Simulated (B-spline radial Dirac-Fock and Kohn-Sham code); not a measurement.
**Scattering functions of Mo**

System: neutral molybdenum, configuration [Kr] 4d6 (not the ground configuration).

Method: relativistic Hartree-Fock (Dirac-Fock) wave functions, averaged over the configuration. Computed with a B-spline atomic structure program. f₀ is the Fourier transform of the spherical electron density, S the Waller-Hartree incoherent function, and s = sin θ/λ.

```tsv
s (Å⁻¹)	f₀	S
0	42.000	0.000
0.05	41.097	1.192
0.1	38.852	3.613
0.15	36.073	5.899
0.2	33.271	7.850
0.25	30.668	9.631
0.3	28.346	11.329
0.35	26.321	12.953
0.4	24.578	14.485
0.45	23.079	15.907
0.5	21.778	17.205
0.6	19.597	19.427
0.7	17.741	21.244
0.8	16.045	22.798
0.9	14.454	24.190
1	12.970	25.468
1.1	11.621	26.648
1.2	10.427	27.736
1.4	8.539	29.654
1.6	7.249	31.259
1.8	6.396	32.592
2	5.813	33.703
2.5	4.827	35.795
3	3.987	37.260
3.5	3.215	38.311
4	2.580	39.061
5	1.765	39.988
6	1.373	40.524
```

f₀ starts at the number of electrons, 42, and has fallen to half at s ≈ 0.54 Å⁻¹. The sum of ⟨r²⟩ over the electrons is 51.75 bohr². It fixes the forward electron scattering factor, f_e(0) = (a₀/3)Σ⟨r²⟩ = 9.128 Å.
